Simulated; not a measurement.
The numbers below are computed, except where a source is named.
Species: Pa33+. Configuration: [Kr] 4d10 4f12. Level of theory: non-relativistic Kohn-Sham, TPSS, spin-polarised, spherical densities, point nucleus; open shells are filled with parallel spins first (spin-orbit coupling, left out, can overturn this in heavy ions); meta-GGA in the generalised Kohn-Sham scheme; relativity is left out, which matters for an element this heavy (a radial shooting solver on a logarithmic mesh with Libxc functionals).

Normalised radial functions P(r) = r R(r), r in bohr:

r            4d up  4d down   4f up
0.0006267   0.0000   0.0000  0.0000
0.0007179   0.0000   0.0000  0.0000
0.000816    0.0000   0.0000  0.0000
0.0009274   0.0000   0.0000  0.0000
0.001063    0.0000   0.0000  0.0000
0.001208    0.0000   0.0000  0.0000
0.001373    0.0001   0.0001  0.0000
0.00156     0.0001   0.0001  0.0000
0.001787    0.0001   0.0001  0.0000
0.002031    0.0002   0.0002  0.0000
0.002309    0.0003   0.0003  0.0000
0.002645    0.0004   0.0004  0.0000
0.003006    0.0006   0.0006  0.0000
0.003417    0.0009   0.0009  0.0000
0.003914    0.0013   0.0013  0.0000
0.004449    0.0019   0.0019  0.0000
0.005056    0.0027   0.0027  0.0000
0.005747    0.0039   0.0039  0.0000
0.006584    0.0057   0.0057  0.0001
0.007483    0.0081   0.0081  0.0001
0.008505    0.0116   0.0115  0.0002
0.009744    0.0168   0.0167  0.0003
0.01107     0.0236   0.0236  0.0005
0.01259     0.0332   0.0331  0.0007
0.01442     0.0472   0.0472  0.0012
0.01639     0.0654   0.0653  0.0020
0.01863     0.0898   0.0897  0.0031
0.02117     0.1223   0.1221  0.0049
0.02426     0.1678   0.1675  0.0080
0.02757     0.2233   0.2230  0.0124
0.03133     0.2933   0.2928  0.0191
0.0359      0.3853   0.3847  0.0300
0.0408      0.4891   0.4884  0.0452
0.04637     0.6084   0.6075  0.0674
0.05312     0.7477   0.7466  0.1016
0.06038     0.8825   0.8811  0.1470
0.06862     1.0081   1.0065  0.2093
0.07799     1.1072   1.1054  0.2925
0.08936     1.1591   1.1571  0.4081
0.1016      1.1324   1.1303  0.5456
0.1154      1.0094   1.0074  0.7114
0.1322      0.7565   0.7547  0.9153
0.1503      0.4022   0.4007  1.1249
0.1708     -0.0466  -0.0475  1.3384
0.1957     -0.5827  -0.5827  1.5491
0.2224     -1.0819  -1.0812  1.7092
0.2528     -1.5075  -1.5063  1.8093
0.2873     -1.7977  -1.7964  1.8310
0.3292     -1.9134  -1.9125  1.7575
0.3741     -1.8339  -1.8337  1.6002
0.4252     -1.6026  -1.6033  1.3745
0.4872     -1.2549  -1.2564  1.0900
0.5537     -0.9007  -0.9025  0.8124
0.6293     -0.5804  -0.5822  0.5563
0.721      -0.3199  -0.3213  0.3350
0.8195     -0.1594  -0.1603  0.1856
0.9314     -0.0683  -0.0688  0.0903
1.059      -0.0247  -0.0249  0.0379
1.213      -0.0068  -0.0068  0.0125
1.378      -0.0016  -0.0016  0.0036
1.567      -0.0003  -0.0003  0.0008
1.795      0.0000  0.0000  0.0001
2.04       0.0000  0.0000  0.0000

4d up: eigenvalue -1658.9 eV, 1 radial node at r = 0.169 bohr, <r> = 0.355 bohr, 90 % of the charge inside 0.519 bohr. 4d down: eigenvalue -1655.4 eV, 1 radial node at r = 0.169 bohr, <r> = 0.355 bohr, 90 % of the charge inside 0.520 bohr. 4f up: eigenvalue -1340.8 eV, 0 radial nodes, <r> = 0.334 bohr, 90 % of the charge inside 0.508 bohr.

The run behind this took 0.25 s (wall time) on one thread (processor not recorded).
